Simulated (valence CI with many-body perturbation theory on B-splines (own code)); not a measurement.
Og¹¹³⁺: calculated level list

Computed by relativistic CI+MBPT: three valence electrons over a frozen Dirac-Fock core [He], radial functions for each j: 11 s, 11 p, 10 d, 8 f, 5 g, 2 h, with the one-electron correlation potential Σ1 (screened to all orders), the two-electron term Σ2, the three-electron term Σ3, Breit, model QED; selected single and double excitations, second order for the rest, scaled by the run's own slope (own B-spline code, finite nucleus).

No measured spectrum was set against this ion. As an estimate, large intervals hold to a few tenths of a per cent, small ones and those within an open d or f shell to about a per cent. The start configuration was taken from a lighter ion of the sequence.

Levels 46 to 90 of 243, with energies above the lowest level, (2s^2 2p1/2) J=1/2. "Leading %" is the weight of the configuration and term that name the level; weights of strongly mixed levels are sums over their largest components and can fall short. In the jj column 3d3/2^4 stands for four electrons in 3d with j = 3/2.

| No. | Configuration | Term | J | E (× 10³ cm⁻¹) | Leading % | Leading jj | g |
| --- | --- | --- | --- | --- | --- | --- | --- |
| 46 | 2s.2p.4s | 4P° | 1/2 | 393920 | 84 | 2s 2p1/2 4s (99 %) | 2.296 |
| 47 | 2s.2p.4p | 4D | 1/2 | 394110 | 71 | 2s 2p1/2 4p1/2 (100 %) | 0.240 |
| 48 | 2s.2p.4s | 4P° | 3/2 | 394150 | 56 | 2s 2p1/2 4s (100 %) | 1.438 |
| 49 | 2s.2p.4s | 2P° | 1/2 | 394350 | 94 | 2s 2p1/2 4s (99 %) | 0.573 |
| 50 | 2s.2p.4p | 4D | 3/2 | 394350 | 37 | 2s 2p1/2 4p1/2 (100 %) | 0.992 |
| 51 | 2s.2p.4p | 4P | 1/2 | 394660 | 43 | 2s 2p1/2 4p1/2 (100 %) | 1.746 |
| 52 | 2p2.4s | 4P | 1/2 | 397590 | 43 | 2p1/2^2 4s (95 %) | 1.967 |
| 53 | 2p2.4p | 2P° | 1/2 | 397740 | 48 | 2p1/2^2 4p1/2 (95 %) | 0.630 |
| 54 | 2s2.4p | 2P° | 3/2 | 408250 | 95 | 2s^2 4p3/2 (95 %) | 1.310 |
| 55 | 2s2.4d | 2D | 3/2 | 408540 | 95 | 2s^2 4d3/2 (95 %) | 0.775 |
| 56 | 2s.2p.4p | 4P | 3/2 | 409400 | 32 | 2s 2p1/2 4p3/2 (100 %) | 1.376 |
| 57 | 2s.2p.4d | 4F° | 3/2 | 409650 | 56 | 2s 2p1/2 4d3/2 (100 %) | 0.684 |
| 58 | 2s.2p.4p | 2D | 5/2 | 409660 | 44 | 2s 2p1/2 4p3/2 (100 %) | 1.255 |
| 59 | 2s.2p.4p | 2D | 3/2 | 409680 | 41 | 2s 2p1/2 4p3/2 (100 %) | 1.206 |
| 60 | 2s.2p.4p | 2P | 1/2 | 409680 | 45 | 2s 2p1/2 4p3/2 (100 %) | 1.400 |
| 61 | 2s.2p.4d | 2F° | 5/2 | 409890 | 40 | 2s 2p1/2 4d3/2 (100 %) | 0.936 |
| 62 | 2s.2p.4d | 2D° | 3/2 | 409950 | 29 | 2s 2p1/2 4d3/2 (100 %) | 0.975 |
| 63 | 2s.2p.4d | 4D° | 1/2 | 409980 | 50 | 2s 2p1/2 4d3/2 (100 %) | 0.509 |
| 64 | 2s2.4d | 2D | 5/2 | 411560 | 95 | 2s^2 4d5/2 (95 %) | 1.178 |
| 65 | 2s2.4f | 2F° | 5/2 | 411660 | 95 | 2s^2 4f5/2 (95 %) | 0.834 |
| 66 | 2s.2p.4d | 4D° | 5/2 | 412670 | 29 | 2s 2p1/2 4d5/2 (100 %) | 1.241 |
| 67 | 2s.2p.4f | 4G | 5/2 | 412750 | 41 | 2s 2p1/2 4f5/2 (100 %) | 0.844 |
| 68 | 2s.2p.4d | 2F° | 7/2 | 412910 | 44 | 2s 2p1/2 4d5/2 (100 %) | 1.176 |
| 69 | 2s.2p.4d | 2P° | 3/2 | 412930 | 16 | 2s 2p1/2 4d5/2 (56 %) | 1.232 |
| 70 | 2s.2p.4d | 2F° | 5/2 | 412970 | 37 | 2s 2p1/2 4d5/2 (100 %) | 1.112 |
| 71 | 2s.2p.4f | 2G | 7/2 | 413010 | 42 | 2s 2p1/2 4f5/2 (100 %) | 0.931 |
| 72 | 2s2.4f | 2F° | 7/2 | 413030 | 95 | 2s^2 4f7/2 (95 %) | 1.121 |
| 73 | 2s.2p.4f | 4G | 5/2 | 413030 | 32 | 2s 2p1/2 4f5/2 (100 %) | 0.862 |
| 74 | 2s.2p.4f | 4F | 3/2 | 413040 | 44 | 2s 2p1/2 4f5/2 (98 %) | 0.699 |
| 75 | 2p2.4p | 2P° | 3/2 | 413080 | 18 | 2p1/2^2 4p3/2 (53 %) | 1.254 |
| 76 | 2p2.4d | 2D | 3/2 | 413240 | 44 | 2p1/2^2 4d3/2 (93 %) | 0.774 |
| 77 | 2s.2p.4f | 4D | 7/2 | 414120 | 26 | 2s 2p1/2 4f7/2 (100 %) | 1.133 |
| 78 | 2s.2p.4f | 2G | 9/2 | 414370 | 44 | 2s 2p1/2 4f7/2 (100 %) | 1.133 |
| 79 | 2s.2p.4f | 2F | 7/2 | 414390 | 32 | 2s 2p1/2 4f7/2 (100 %) | 1.112 |
| 80 | 2s.2p.4f | 2D | 5/2 | 414400 | 42 | 2s 2p1/2 4f7/2 (100 %) | 1.106 |
| 81 | 2p2.4d | 2D | 5/2 | 416260 | 39 | 2p1/2^2 4d5/2 (95 %) | 1.178 |
| 82 | 2p2.4f | 2F° | 5/2 | 416310 | 44 | 2p1/2^2 4f5/2 (95 %) | 0.834 |
| 83 | 2p2.4f | 2F° | 7/2 | 417670 | 40 | 2p1/2^2 4f7/2 (95 %) | 1.121 |
| 84 | 2s.2p.3s | 4P° | 5/2 | 422860 | 100 | 2s 2p3/2 3s (100 %) | 1.496 |
| 85 | 2s.2p.3s | 2P° | 3/2 | 423400 | 72 | 2s 2p3/2 3s (99 %) | 1.320 |
| 86 | 2s.2p.3p | 2D | 5/2 | 423820 | 44 | 2s 2p3/2 3p1/2 (98 %) | 1.229 |
| 87 | 2s.2p.3p | 4P | 3/2 | 423930 | 44 | 2s 2p3/2 3p1/2 (99 %) | 1.548 |
| 88 | 2s.2p.3s | 2P° | 1/2 | 424510 | 89 | 2s 2p3/2 3s (100 %) | 0.800 |
| 89 | 2s.2p.3s | 2P° | 3/2 | 424730 | 82 | 2s 2p3/2 3s (98 %) | 1.320 |
| 90 | 2s.2p.3p | 2P | 1/2 | 425250 | 36 | 2s 2p3/2 3p1/2 (80 %) | 1.243 |

The run behind this took 2 min (wall time) on one thread of Arm Neoverse V1. The host was shared, so the time is rough.
